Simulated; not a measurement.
Program: an electronic-structure code.

input.yaml

```yaml
crystal:
  periodic: [false, false, false]
  atoms:
    - { symbol: Ge, position_ang: [-0.190323, -0.175396, -0.160552] }
    - { symbol: O, position_ang: [-0.076494, 0.205614, 1.600823] }
    - { symbol: H, position_ang: [-0.906603, 0.142739, 2.093061] }
    - { symbol: H, position_ang: [1.212881, 0.104171, -0.686827] }
    - { symbol: O, position_ang: [-1.292225, 0.963409, -0.967236] }
    - { symbol: H, position_ang: [-2.22218, 0.702502, -0.948133] }
    - { symbol: H, position_ang: [-0.717928, -1.618657, -0.303656] }
    - { symbol: Cl, position_ang: [1.823635, 2.581823, 2.192395] }
    - { symbol: H, position_ang: [1.008739, 1.560394, 2.052825] }
basis:
  gaussian: { orbitals: def2-SVP }
hamiltonian:
  xc: b3lyp
neb:
  order_check: false
  images: 5
  f_tol: 0.05
  max_iterations: 8
  spring: 50.0
  final_atoms:
    - { symbol: Ge, position_ang: [0.5572134, 0.0330045, -0.57035321] }
    - { symbol: O, position_ang: [-1.30284531, 1.10351999, 2.07672272] }
    - { symbol: H, position_ang: [-1.3879988, 0.32769981, 2.64787118] }
    - { symbol: H, position_ang: [1.23933773, 0.20012064, -1.93159752] }
    - { symbol: O, position_ang: [-1.00321601, 0.84122773, -0.6481753] }
    - { symbol: H, position_ang: [-1.36812709, 0.95011136, 0.25818561] }
    - { symbol: H, position_ang: [0.46283797, -1.41839235, -0.0621189] }
    - { symbol: Cl, position_ang: [1.81312348, 1.06234655, 0.9391376] }
    - { symbol: H, position_ang: [-0.37082337, 1.36696076, 2.16302783] }
  initial_path: idpp
  relax_end_points: true
```

Launched with:

```bash
$ dft run input.yaml --threads 2 --pin off --max-ram 3072MiB --backend cpu --events-out ev --progress --plain --runs-dir out
```

Does this input run?

The program refused the input.

```
Error: invalid value for `basis.gaussian`: such a run doesn't read neb.relax_end_points; remove what it names
```

The B3LYP/def2-SVP path search behind this (9 atoms in its input) lasted 0.02 s of wall time on 2 threads of Arm Neoverse V2. The host was shared, so the time is rough. The program was a development build.
